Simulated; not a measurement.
Consider the cleavage of the Al–Ge bond: `C#[C][AlH][GeH3]` + NH₃ → `C#[C][AlH][NH2]` + GeH₄.

Computed with an electronic-structure code on PBE0-D4/def2-TZVP structures; ΔE is electronic, products minus reactants. CBS: MP2 limit from def2 TZ/QZ plus the TZ coupled-cluster correction, frozen cores. This one scheme is used for every species. Functionals use def2-TZVPP. For Ge outer-core shells are correlated without core-valence functions, which leaves a few kJ/mol of doubt a bond. Scalar relativity is left out up to krypton. One conformer a species, not always the lowest.

CCSD(T)/CBS gives -16.9 kcal/mol.

**Question.** Another level gave -17.3 kcal/mol. Which?
A. MP2/def2-TZVPP
B. revPBE/def2-TZVPP
C. BLYP-D4/def2-TZVPP
D. HF/def2-TZVPP

**Answer.** C. BLYP-D4 -17.3, MP2/def2-TZVPP -18.5, revPBE -14.0, HF/def2-TZVPP -19.9 kcal/mol.

Largest T1 diagnostic among the species: 0.013.

In def2-TZVPP, CCSD(T) changes the Hartree–Fock value by +2.5 kcal/mol (the triples alone add +0.3 kcal/mol) and MP2 changes it by +1.3 kcal/mol. At CCSD(T), def2-SVP lies −2.4 kcal/mol from the extrapolated value and def2-TZVPP −0.4 kcal/mol.

CCSD(T)/CBS has its own doubt, a few kJ/mol and more with outer-core shells, so smaller differences from it don't rank the levels.

Wall times of runs on species here (4 to 9 atoms): CCSD(T)/def2-SVP single point (4 runs), 0.51 to 7 s each; PBE0-D4/def2-TZVP vibrational analysis (4 runs), 7.5 s to 3.4 min each. They ran on 2 threads of AMD EPYC 7R13 or Arm Neoverse V1 (where recorded). Some hosts were shared, and the program was a development build.
